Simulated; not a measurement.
Trial structure: H3O3Si (intended: SMILES O[Si](O)O), flat 2D drawing taken as the geometry.

```xyz
7

O     -1.7208    -0.6617     0.0000
Si    -0.1605    -0.1740     0.0000
O      1.0420    -1.2814     0.0000
O      0.1972     1.4211     0.0000
H     -2.4234    -0.0147     0.0000
H      1.9515    -0.9971     0.0000
H      1.1140     1.7077     0.0000
```
Charge 0, spin multiplicity 2.

**Question.** Does this structure survive relaxation with PBE0/def2-TZVP, unrestricted as run, and what comes out?

**Answer.** After 11 energy evaluations the energy has fallen by 11.3 kcal/mol and the intended bonds are there. The end point (Cs): first-order saddle, 418i cm⁻¹. The lowest imaginary mode moves mainly Si2, O3, O4, H6, H7. The symmetry of the start probably held the run here.
Displaced along the imaginary mode, the structure relaxes by a further 24.6 kcal/mol and now the bonds are those of the previous point (now against before: O–Si 1.64 against 1.63/1.66/1.68 Å; sorted bond angles differing by up to 59°, as the flat, nearly T-shaped SiO3 frame becomes pyramidal). The end point (C3): minimum.

Final geometry:
```xyz
7

O     -1.3837    -0.6793    -0.1253
Si     0.0099     0.0153     0.3923
O      1.2683    -0.8657    -0.1844
O      0.1016     1.5230    -0.2485
H     -2.2032    -0.2459     0.1210
H      1.3204    -1.7826     0.0927
H      0.8867     2.0351    -0.0450
```

At the end point <S²> = 0.75. Bonds are judged by distance (1.2 times the sum of covalent radii, 1.32 for bridging hydrogen, 1.5 where pieces are held stiffly; atoms across a flat four-ring of two O, N, S or halogen bridges, and doubly bridged s-block atoms, are not joined).
